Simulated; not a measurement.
Relaxation of [disulfane]+ (intended: bonds S1–S2, S1–H3, S2–H4; torsions set: H3-S1-S2-H4 = 60 deg). Method: CAM-B3LYP/def2-TZVP, unrestricted as run.

Input:
```yaml
crystal:
  periodic: [false, false, false]
  atoms:
    - { symbol: S, position_ang: [-0.6364, 0.1153, 0.9785] }
    - { symbol: S, position_ang: [1.1657, 0.1286, 0.0137] }
    - { symbol: H, position_ang: [-1.2651, -0.7791, 0.1992] }
    - { symbol: H, position_ang: [0.7357, 0.5352, -1.1914] }
basis:
  gaussian: { orbitals: def2-TZVP }
hamiltonian:
  xc: cam_b3lyp
total_charge: 1
magnetization:
  spin_polarized: true
  initial_magnetization: 1
relax:
  f_tol: 0.004
  max_steps: 150
  escape_saddle: false
```

Output:

```
[...]
integrals: 0.02 GiB planned
630 factors; their error is unknown
integrals: 0.06 GiB planned
174 factors; integrals over basis functions are off by at most 4.0e-6 eV
mean field: 0.35 GiB planned
mean field evaluation 1: about -21694.3117 eV, gradient 1.2e1 eV
mean field evaluation 2: about -21694.8158 eV, gradient 8.5e0 eV
mean field evaluation 4: about -21695.0756 eV, gradient 3.7e-1 eV
mean field evaluation 8: about -21695.1104 eV, gradient 8.6e-2 eV
mean field evaluation 16: about -21695.1105 eV, gradient 2.9e-4 eV
mean field -21695.11049736 eV, -797.2806053039 hartree, gradient 1.6e-5 eV, S^2 0.758167; 2 other end points of the search recorded, 0 dependent functions left out
the calculation of the forces begins
reference -21695.11059493 eV, -797.2806088895 hartree; 17, 16 occupied and 69, 70 virtual orbitals, 630 factors
relax step   1: F+E_penalty+E_count = -21695.11049736 eV  Δ(F+E_penalty+E_count) = +0.000e0 eV  max|allowed force component| = 1.201e0 eV/Å  Δτ_max = 0.0000 Å  (56 SCF iters, accepted)
these checks for a lower state are left out or cut short: starts, cluster_reference, orbital_swaps, neighbouring_geometries, increment
integrals: 0.02 GiB planned
630 factors; their error is unknown
integrals: 0.06 GiB planned
174 factors; integrals over basis functions are off by at most 4.8e-6 eV
mean field: 0.35 GiB planned
mean field evaluation 32: about -21695.3678 eV, gradient 2.0e-4 eV
mean field -21695.36777532 eV, -797.2900600945 hartree, gradient 2.0e-5 eV, S^2 0.757575; 0 other end points of the search recorded, 0 dependent functions left out
the calculation of the forces begins
reference -21695.36787328 eV, -797.2900636947 hartree; 17, 16 occupied and 69, 70 virtual orbitals, 630 factors
relax step   2: F+E_penalty+E_count = -21695.36777532 eV  Δ(F+E_penalty+E_count) = -2.573e-1 eV  max|allowed force component| = 1.038e0 eV/Å  Δτ_max = 0.1980 Å  (40 SCF iters, accepted)
these checks for a lower state are left out or cut short: starts, cluster_reference, orbital_swaps, neighbouring_geometries, increment
integrals: 0.02 GiB planned
630 factors; their error is unknown
integrals: 0.06 GiB planned
174 factors; integrals over basis functions are off by at most 5.7e-6 eV
mean field: 0.35 GiB planned
mean field -21695.45990514 eV, -797.2934458031 hartree, gradient 2.3e-5 eV, S^2 0.757532; 0 other end points of the search recorded, 0 dependent functions left out
the calculation of the forces begins
reference -21695.46000250 eV, -797.2934493807 hartree; 17, 16 occupied and 69, 70 virtual orbitals, 630 factors
relax step   3: F+E_penalty+E_count = -21695.45990514 eV  Δ(F+E_penalty+E_count) = -9.213e-2 eV  max|allowed force component| = 3.737e-1 eV/Å  Δτ_max = 0.0622 Å  (35 SCF iters, accepted)
these checks for a lower state are left out or cut short: starts, cluster_reference, orbital_swaps, neighbouring_geometries, increment
integrals: 0.02 GiB planned
630 factors; their error is unknown
integrals: 0.06 GiB planned
174 factors; integrals over basis functions are off by at most 7.7e-6 eV
mean field: 0.35 GiB planned
mean field -21695.48523262 eV, -797.2943765706 hartree, gradient 2.5e-5 eV, S^2 0.757530; 0 other end points of the search recorded, 0 dependent functions left out
the calculation of the forces begins
reference -21695.48533008 eV, -797.2943801524 hartree; 17, 16 occupied and 69, 70 virtual orbitals, 630 factors
relax step   4: F+E_penalty+E_count = -21695.48523262 eV  Δ(F+E_penalty+E_count) = -2.533e-2 eV  max|allowed force component| = 6.287e-2 eV/Å  Δτ_max = 0.0570 Å  (35 SCF iters, accepted)
these checks for a lower state are left out or cut short: starts, cluster_reference, orbital_swaps, neighbouring_geometries, increment
integrals: 0.02 GiB planned
630 factors; their error is unknown
integrals: 0.06 GiB planned
174 factors; integrals over basis functions are off by at most 8.6e-6 eV
mean field: 0.35 GiB planned
mean field -21695.48953566 eV, -797.2945347044 hartree, gradient 1.4e-5 eV, S^2 0.757527; 0 other end points of the search recorded, 0 dependent functions left out
the calculation of the forces begins
reference -21695.48963309 eV, -797.2945382851 hartree; 17, 16 occupied and 69, 70 virtual orbitals, 630 factors
relax step   5: F+E_penalty+E_count = -21695.48953566 eV  Δ(F+E_penalty+E_count) = -4.303e-3 eV  max|allowed force component| = 2.511e-2 eV/Å  Δτ_max = 0.0531 Å  (35 SCF iters, accepted)
these checks for a lower state are left out or cut short: starts, cluster_reference, orbital_swaps, neighbouring_geometries, increment
integrals: 0.02 GiB planned
630 factors; their error is unknown
integrals: 0.06 GiB planned
174 factors; integrals over basis functions are off by at most 8.7e-6 eV
mean field: 0.35 GiB planned
mean field -21695.48964270 eV, -797.2945386381 hartree, gradient 2.2e-5 eV, S^2 0.757527; 0 other end points of the search recorded, 0 dependent functions left out
the calculation of the forces begins
reference -21695.48974013 eV, -797.2945422185 hartree; 17, 16 occupied and 69, 70 virtual orbitals, 630 factors
relax step   6: F+E_penalty+E_count = -21695.48964270 eV  Δ(F+E_penalty+E_count) = -1.070e-4 eV  max|allowed force component| = 3.766e-2 eV/Å  Δτ_max = 0.0105 Å  (34 SCF iters, accepted)
these checks for a lower state are left out or cut short: starts, cluster_reference, orbital_swaps, neighbouring_geometries, increment
integrals: 0.02 GiB planned
630 factors; their error is unknown
integrals: 0.06 GiB planned
174 factors; integrals over basis functions are off by at most 8.7e-6 eV
mean field: 0.35 GiB planned
mean field evaluation 64: about -21695.4897 eV, gradient 9.7e-2 eV
mean field -21695.48976129 eV, -797.2945429963 hartree, gradient 2.0e-5 eV, S^2 0.757527; 0 other end points of the search recorded, 0 dependent functions left out
the calculation of the forces begins
reference -21695.48985872 eV, -797.2945465769 hartree; 17, 16 occupied and 69, 70 virtual orbitals, 630 factors
relax step   7: F+E_penalty+E_count = -21695.48976129 eV  Δ(F+E_penalty+E_count) = -1.186e-4 eV  max|allowed force component| = 6.069e-4 eV/Å  Δτ_max = 0.0026 Å  (29 SCF iters, accepted)
integrals: 0.02 GiB planned
630 factors; their error is unknown
integrals: 0.06 GiB planned
174 factors; integrals over basis functions are off by at most 8.7e-6 eV
mean field: 0.35 GiB planned
mean field -21695.48976129 eV, -797.2945429963 hartree, gradient 2.0e-5 eV, S^2 0.757527; 1 other end points of the search recorded, 0 dependent functions left out
the calculation of the forces begins
reference -21695.48985872 eV, -797.2945465769 hartree; 17, 16 occupied and 69, 70 virtual orbitals, 630 factors
Total energy: -21695.48985872 eV, -797.2945465769 hartree
Atom 0 at    -0.500150    -0.155934     1.078596 Å, force    -0.000145    -0.000145     0.000607 eV/Å
Atom 1 at     1.113724     0.438664     0.071404 Å, force    -0.000203     0.000018    -0.000346 eV/Å
Atom 2 at    -1.280904    -0.500416     0.032958 Å, force     0.000129     0.000133    -0.000225 eV/Å
Atom 3 at     0.667230     0.217686    -1.182958 Å, force     0.000219    -0.000007    -0.000036 eV/Å
Dipole moment:    -0.205321    -0.094604    -0.384832 e Å
```

Vibrations at the relaxed geometry, end of the output:

```
integrals: 0.02 GiB planned
630 factors; their error is unknown
integrals: 0.06 GiB planned
174 factors; integrals over basis functions are off by at most 8.7e-6 eV
mean field: 0.35 GiB planned
mean field evaluation 160: about -21695.4897 eV, gradient 1.9e-6 eV
mean field -21695.48969281 eV, -797.2945404796 hartree, gradient 1.9e-6 eV, S^2 0.757528; 0 other end points of the search recorded, 0 dependent functions left out
the calculation of the forces begins
reference -21695.48979025 eV, -797.2945440604 hartree; 17, 16 occupied and 69, 70 virtual orbitals, 630 factors
Total energy: -21695.48985872 eV, -797.2945465769 hartree
Atom 0 at    -0.500150    -0.155934     1.078596 Å, force    -0.000145    -0.000144     0.000605 eV/Å
Atom 1 at     1.113724     0.438664     0.071404 Å, force    -0.000203     0.000017    -0.000347 eV/Å
Atom 2 at    -1.280904    -0.500416     0.032958 Å, force     0.000129     0.000133    -0.000223 eV/Å
Atom 3 at     0.667230     0.217686    -1.182958 Å, force     0.000220    -0.000007    -0.000035 eV/Å
Dipole moment:    -0.205321    -0.094604    -0.384832 e Å
Vibrations: 379.40 614.38 861.00 953.15 2649.19 2670.15 cm⁻¹, zero-point energy 0.503826 eV
```

Outcome: the intended bonds are there; minimum. Another start of this set ends 3.13 kcal/mol lower at this level (same bonds; that end against this one: another conformation, H–S–S–H torsions 180° against 0°; C2h). <S²> = 0.76. Bonds are judged by distance (1.2 times the sum of covalent radii, 1.32 for bridging hydrogen, 1.5 where pieces are held stiffly; atoms across a flat four-ring of two O, N, S or halogen bridges, and doubly bridged s-block atoms, are not joined).
